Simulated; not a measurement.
Intended: F₅Nb, triplet, at a GFN2-xTB geometry (such geometries of metal compounds can be far from the true shape) (an excited spin state: the ground state of this d⁰ molecule is a closed-shell singlet) (all electrons, no relativity), HF/3-21G run with an electronic-structure code.

Input for the program:
Input:
```yaml
crystal:
  atoms:
    - {symbol: Nb, position_ang: [0.17212905, 0.11941241, 0.07535839]}
    - {symbol: F, position_ang: [1.10212295, -0.60038750, -1.24751630]}
    - {symbol: F, position_ang: [-0.93541462, 0.71603936, 1.32050149]}
    - {symbol: F, position_ang: [-1.53992607, -0.02202743, -1.21052889]}
    - {symbol: F, position_ang: [-0.95290215, -1.70734151, 0.11916440]}
    - {symbol: F, position_ang: [1.54197643, 1.06972720, 0.67507994]}
basis:
  gaussian:
    orbitals: 3-21G.json
hamiltonian:
  xc: hf
magnetization: {spin_polarized: true, initial_magnetization: 2}
```
The basis file holds 3-21G in the JSON format of the Basis Set Exchange.

Output, abridged:

```
Error: YAML parse error: error: line 2 column 3: crystal: missing field `lattice` (a structure is typed as `lattice` and `atoms`, a molecule's as `atoms` in Å alone, or read from a run's directory, `checkpoint`)
 --> <input>:2:3
  |
1 | crystal:
2 |   atoms:
  |   ^ crystal: missing field `lattice` (a structure is typed as `lattice` and `atoms`, a molecule's as `atoms` in Å alone, or read from a run's directory, `checkpoint`)
3 |     - {symbol: Nb, position_ang: [0.17212905, 0.11941241, 0.0753583…
4 |     - {symbol: F, position_ang: [1.10212295, -0.60038750, -1.247516…
  |
```

### Question
Find the mistake and give the fix.

### Answer
periodic was left out. The program stops before any SCF cycle: `Error: YAML parse error: error: line 2 column 3: crystal: missing field 'lattice' (a structure is typed as 'lattice' and 'atoms', a molecule's as 'atoms' in Å alone, or read from a run's directory, 'checkpoint')`. Mend: periodic: [false, false, false].
```diff
 crystal:
+  periodic: [false, false, false]
   atoms:
```
The mended run converges to -4230.43087 Eh.
